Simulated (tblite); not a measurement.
Compound: C3H10PSi (charge +1).
SMILES: `C[P@@H+]1C[C@@H]1[SiH3]`

All values are computed: GFN2-xTB (tblite) harmonic vibrations without scaling, gas phase. This tight-binding method is rough: wavenumbers can miss measured ones by several per cent, in bad cases by 10 to 20. Modes of hydrogen on phosphorus and silicon can be 10 to 20 % off.

Harmonic wavenumbers (cm⁻¹): 77.5, 104.6, 131.3, 157.4, 233.8, 249.8, 471.5, 507.4, 538.4, 627.0, 651.1, 724.6, 729.2, 753.2, 775.6, 803.4, 812.1, 829.2, 896.0, 914.5, 927.5, 1017.4, 1032.2, 1117.5, 1181.4, 1306.9, 1373.7, 1383.0, 1387.4, 2265.5, 2321.4, 2367.4, 2418.4, 2985.1, 2992.4, 3000.2, 3004.1, 3036.7, 3053.4.

A = 4791, B = 1993, C = 1627 MHz; mass 105.029 u (most abundant isotopes); point group C1, symmetry number 1.

**Question.** Zero-point energy?

**Answer.** ½Σν̃ = 24580 cm⁻¹ = 294.04 kJ/mol.

**Question.** What is S at 200 K and 1 bar for an ideal gas of classical rigid rotors and harmonic oscillators?

**Answer.** Translation 158.60, rotation 109.78, vibration 56.35: S = 324.7 J/(mol K).

**Question.** And Cp and H(200 K) − H(0)?

**Answer.** Cp = 99.86 J/(mol K), of which vibrations give 66.60 (their classical limit is 39 R = 324.3); H(200 K) − H(0) = 13.11 kJ/mol without the zero-point energy, 6.46 from vibrations.

**Question.** What must be added to the electronic energy to get the Gibbs energy at 200 K and 1 bar?

**Answer.** ZPE + [H(200 K) − H(0)] − T·S = 294.04 + 13.11 − 64.95 = 242.20 kJ/mol.

**Question.** Which modes carry the vibrational entropy at 200 K?

**Answer.** 77.5 cm⁻¹: 13.28; 104.6 cm⁻¹: 10.87; 131.3 cm⁻¹: 9.09; 157.4 cm⁻¹: 7.71; 233.8 cm⁻¹: 4.91; 249.8 cm⁻¹: 4.48 J/(mol K); the other 33 give 6.01 together.

**Question.** How do the functions run with temperature in this model?

**Answer.** 
```json
{"T (K)": "100", "S (J/(mol K))": "268.6", "Cp (J/(mol K))": "67.2", "H − H(0) (kJ/mol)": "4.83", "G − H(0) (kJ/mol)": "-22.03", "ln q(vib)": "0.99"}
{"T (K)": "300", "S (J/(mol K))": "372.5", "Cp (J/(mol K))": "138.0", "H − H(0) (kJ/mol)": "25.02", "G − H(0) (kJ/mol)": "-86.72", "ln q(vib)": "4.87"}
{"T (K)": "500", "S (J/(mol K))": "458.1", "Cp (J/(mol K))": "197.9", "H − H(0) (kJ/mol)": "59.07", "G − H(0) (kJ/mol)": "-170.00", "ln q(vib)": "8.95"}
{"T (K)": "800", "S (J/(mol K))": "563.8", "Cp (J/(mol K))": "251.2", "H − H(0) (kJ/mol)": "127.16", "G − H(0) (kJ/mol)": "-323.91", "ln q(vib)": "14.87"}
{"T (K)": "1000", "S (J/(mol K))": "622.5", "Cp (J/(mol K))": "274.6", "H − H(0) (kJ/mol)": "179.85", "G − H(0) (kJ/mol)": "-442.67", "ln q(vib)": "18.52"}
```

q(vib) and H(0) count from the zero-point level.

**Question.** Blend soft modes into free rotors: weight 1/[1 + (100 cm⁻¹/ν̃)⁴] for the oscillator and the rest for a rotor with moment μB/(μ + B), μ = h/(8π²ν), B = 10⁻⁴⁴ kg m². What vibrational entropy results?

**Answer.** 54.81 J/(mol K) in place of 56.35, which changes −T·S at 200 K by +0.31 kJ/mol.

Hindered rotation and anharmonicity are outside this model. The structure is chiral; the term R ln 2 for an equal mix with its mirror image is left out.

Hardware: an x86-64 server with one thread, no GPU, on a shared host. This covers the Hessian and the dipole derivatives.
